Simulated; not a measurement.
All-electron atom: Th7+ in [Hg] 6p3 (the NIST ground configuration).

All-electron calculation, non-relativistic Kohn-Sham, LDA (Slater exchange, Perdew-Wang correlation), spin-unpolarised, spherical densities, point nucleus; relativity is left out, which matters for an element this heavy. Program: a radial shooting solver on a logarithmic mesh with Libxc functionals.

Energy parts (eV):
total: -662418.79
kinetic: 662234.87
electron-nucleus: -1565069.09
Hartree: 251492.96
exchange-correlation: -11077.53

Orbitals (lengths in bohr, moments of r in powers of bohr):
| orbital | occ. | eigenvalue (eV) | <r^4> | <r> |
|---|---|---|---|---|
| 1s | 2 | -95983.26 | 3.588e-07 | 0.01681 |
| 2s | 2 | -16632.06 | 0.00005637 | 0.07042 |
| 2p | 6 | -16084.28 | 0.00003497 | 0.05939 |
| 3s | 2 | -4215.930 | 0.001829 | 0.1757 |
| 3p | 6 | -3948.634 | 0.001589 | 0.1667 |
| 3d | 10 | -3447.739 | 0.001020 | 0.1446 |
| 4s | 2 | -1106.186 | 0.03622 | 0.3769 |
| 4p | 6 | -984.0386 | 0.03747 | 0.3767 |
| 4d | 10 | -756.2777 | 0.03962 | 0.3740 |
| 4f | 14 | -441.7778 | 0.04266 | 0.3636 |
| 5s | 2 | -301.4490 | 0.6540 | 0.7831 |
| 5p | 6 | -254.9271 | 0.7984 | 0.8181 |
| 5d | 10 | -173.9961 | 1.319 | 0.9129 |
| 5f | 0 | -83.3197 | 5.126 | 1.234 |
| 6s | 2 | -105.6551 | 11.38 | 1.615 |
| 6p | 3 | -90.5448 | 15.56 | 1.742 |
| 7s | 0 | -52.2485 | 116.0 | 2.905 |

The highest occupied level is 6p at -90.545 eV. The density falls to 0.001 e/bohr^3 at r = 3.19 bohr. For comparison, the ionisation energy in NIST's Atomic Spectra Database is 95 eV (theoretical). In exact Kohn-Sham theory the highest level is minus the ionisation energy, but local and semilocal functionals leave it too shallow, through self-interaction and a potential that decays too fast; potentials with the right tail come closer. Summed over all electrons, <r^2> = 36.77 bohr^2, which gives a Langevin (diamagnetic) susceptibility term of -29.1 x 10^-6 cm^3/mol.

Beside tabulated values, note that spin-unpolarised runs miss the spin-polarisation part of the exchange energy of open shells.

Run time: the run behind this took 0.14 s of wall time on one thread (processor not recorded).
